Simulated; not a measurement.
The gradient vanishes at this geometry of [W(O)2(OH)2]+ (point group C2v).

```xyz
7

W      0.0823     0.0005     0.0111
O      1.7706     0.6115    -0.5828
O      1.5583    -0.5945     1.0329
O     -0.6097    -1.2977    -1.0486
H     -0.7464    -2.0636    -1.6384
O     -0.8791     1.2901     0.8475
H     -1.1760     2.0538     1.3783
```
Charge +1, spin multiplicity 4.

Minimum or saddle, according to PBE/def2-TZVP with def2 ECPs, unrestricted as run?

Minimum. Harmonic wavenumbers (cm⁻¹): 68, 103, 126, 134, 200, 238, 390, 392, 407, 570, 749, 817 (the lowest ones). At this level the state lies 84.8 kcal/mol above the end found at multiplicity 2. At this point <S²> = 3.77. Spin–orbit coupling is left out, which matters for heavy atoms.
